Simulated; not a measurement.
Worked example: C2H7NSi + SiH(NH2)2(SiH3) → C2H8Si2 + SiH(NH2)3

Species: C2H7NSi `C=C[SiH2]N`, singlet; SiH(NH2)2(SiH3), singlet; C2H8Si2 `C=C[SiH2][SiH3]`, singlet; SiH(NH2)3, singlet. The partners trade NH2 for SiH3; both sit on Si, so the bond types are kept.

Shapes, held fixed at every level: PBE0-D4/def2-TZVP. Flexible molecules stand in one conformer, not always the lowest. Programs: an electronic-structure code. The zero-point and thermal change to 298 K, harmonic and unscaled (PBE0-D4/def2-TZVP), is +1.1 kJ/mol.

At CCSD(T)/CBS estimate; 1 Eh = 2625.50 kJ/mol:

```
        species  energy (Eh)
        C2H7NSi  -424.104787
SiH(NH2)2(SiH3)  -692.431449
        C2H8Si2  -659.041331
      SiH(NH2)3  -457.507258
```

Q: Work out ΔH(298 K) of the reaction at this level.

A: 
1. Products less reactants: (-659.041331) + (-457.507258) − [(-424.104787) + (-692.431449)] = -0.012353 Eh = -32.4 kJ/mol.
2. With the thermal change: -32.4 + (+1.1) = -31.3 kJ/mol.

Other levels give -32.5 (MP2/def2-TZVPP) to -29.2 kJ/mol (BHLYP-D4/def2-TZVPP). No measured value is set beside it here. The CBS estimate extrapolates MP2 from def2-TZVPP and def2-QZVPP and adds CCSD(T) − MP2 in the triple-zeta set, cores frozen.

Run times: 24 of the runs behind this (inputs of 11 to 12 atoms) took 2 s to 5.3 min of wall time each (median 7 s), on 2 to 4 threads of Arm Neoverse V1 (where recorded). Some hosts were shared with other jobs. The program was a development build.
